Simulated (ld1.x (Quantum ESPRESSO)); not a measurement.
**Pseudopotential generation for Ru: TM, LDA (PZ), fully relativistic.**

| Property | Result |
| --- | --- |
| Element | Ru |
| Generator | ld1.x (Quantum ESPRESSO) 7.5 |
| Type | norm-conserving Troullier–Martins (Kleinman–Bylander form) |
| Functional | LDA (PZ) |
| Relativity | fully relativistic |
| Frozen core | [Ar] 3d10 |
| Valence charge | 16 |
| Reference configuration | 4s2 4p6 4d7 5s0.75 5p0.25 |
| Partial waves | 4s (bound): rc 0.95 bohr; 4d (bound): rc 2.10 bohr; 4p (bound): rc 1.15 bohr |
| Local potential | the p channel |
| Core correction | none |

Open shells are filled in proportion to 2j + 1 (rel_dist='average').

Occupied shells without a wave of their own: 5p, 5s. They enter only through the test configuration that unscreens the potential.

All-electron outer shells of the reference configuration (LDA (PZ), scalar-relativistic, ld1.x):

```tsv
shell	level (eV)	outermost node (bohr)	outermost maximum (bohr)
3p	-447.33	0.16	0.36
3d	-273.91	–	0.30
4s	-76.87	0.48	0.91
4p	-46.96	0.49	0.98
4d	-5.81	0.48	1.21
5s	-4.82	1.24	2.69
5p	-1.30	1.41	3.82
```

What the tests gave:

```json
{"Largest excitation error": "-51 meV (all-electron minus pseudo) for 4s2 4p6 4d6 5s0 5p0, out of 7 test configurations"}
```

A Bessel basis up to 400 Ry misses an occupied level by 1.83 Ry, so cutoffs and ghosts were not judged. The potential misses its own reference levels by up to 2.3 eV, so it is not fit for use.

Generation and tests took about 3.8 s on one core of a shared server CPU.
